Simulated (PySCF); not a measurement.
All of these have the formula C7H8F2. Method: PySCF 2.14.0, density-fitted response routines, TDDFT CAM-B3LYP/def2-SVPD, vertical, gas phase, core orbitals frozen in the response. Geometries: GFN2-xTB; one conformer of each isolated species. Triplets are in the Tamm–Dancoff approximation.

Question: Rank by computed lowest singlet excitation energy, lowest first.
A. `C#CCC(=C)CC(F)F`
B. `C=CC/C=C\C(F)=C\F`
C. `C[C@]1(F)C=CC(F)=CC1`
D. `C=CCC(=C)C=C(F)F`
E. `C#C[C@]1(F)[C@H](CF)CC1`
F. `C#CC[C@@H](C)C=C(F)F`

Answer: C (4.85 eV), B (5.70 eV), D (5.90 eV), E (6.19 eV), A (6.42 eV), F (6.64 eV).

| SMILES | S1 (eV) | HOMO (eV) | first f ≥ 0.01 (nm) | f (S1) | gap (eV) | S1 mainly |
| --- | --- | --- | --- | --- | --- | --- |
| C[C@]1(F)C=CC(F)=CC1 | 4.85 | -8.02 | 255 | 0.114 | 7.81 | H→L (98%) |
| C=CC/C=C\C(F)=C\F | 5.70 | -8.00 | 218 | 0.771 | 8.06 | H→L (96%) |
| C=CCC(=C)C=C(F)F | 5.90 | -8.10 | 210 | 0.499 | 8.29 | H→L (97%) |
| C#C[C@@]1(F)CC[C@H]1CF | 6.19 | -9.57 | 156 | 0.000 | 10.60 | H→L (79%) |
| C#CCC(=C)CC(F)F | 6.42 | -8.98 | 193 | 0.016 | 9.72 | H→L (33%) |
| C#CC[C@@H](C)C=C(F)F | 6.64 | -8.83 | 177 | 0.000 | 9.91 | H-1→L+2 (22%) |

H and L stand for HOMO and LUMO.

Run times: 6 timed runs behind this (TDDFT CAM-B3LYP/def2-SVPD; inputs of 17 atoms) took 87 s to 2.5 min of wall time each (median 2.2 min), on one thread of various Arm Neoverse and Intel Xeon processors. The hosts were shared with other jobs.
